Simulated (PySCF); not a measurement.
# Fr: electron affinity

Fr⁻ [Rn] 7s2 (1S) → Fr [Rn] 7s1 (2S), as a difference of total energies. Calculation: PySCF 2.14, in aug-cc-pwCVTZ-X2C (12s11p9d5f, 125 functions); scalar relativity by spin-free X2C-1e. The calculations carry no spin-orbit coupling.

| method | electron affinity (eV) |
| --- | --- |
| UHF | -0.060 |
| revPBE | 0.488 |
| TPSS | 0.495 |

A negative affinity means that the anion lies above the atom at that level of theory.

In the anion the highest occupied orbital energy is positive at revPBE, TPSS, a self-interaction effect; the basis confines that electron, and the energy difference can still be sensible.
